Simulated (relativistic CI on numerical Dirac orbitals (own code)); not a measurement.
**Cf²⁺: 6s photoemission**

Computed with this model: Dirac-Coulomb-Breit CI, KLI orbitals optimised for each configuration, a model potential for QED, valence Slater integrals scaled by 0.7, multiplet model of photoemission in the sudden approximation; configurations [Rn] 5f10 → [Xe] 4f14 5d10 5f10 6s 6p6; 300 K; Lorentzian 2 eV and Gaussian 0.6 eV FWHM. Energies are those of the free ion, without screening or charge transfer. The energies are binding energies and can lie tens of eV above those of solids. Without intra-shell correlation the exchange splitting of an s hole comes out too large, often by half or more. S is read from ⟨S²⟩ = S(S + 1).

free ion: ground-state S = 1.77, centroid 78.77 eV. Peaks (eV, height): 77.8 (100), 80.0 (57).

Strongest unbroadened transitions for free ion:

```tsv
Energy (eV)	Relative strength
77.66	100.0
78.51	29.7
80.23	34.0
80.24	1.4
81.20	25.0
81.56	0.1
81.60	1.2
82.35	0.1
83.02	0.0
83.06	0.0
83.11	0.2
```
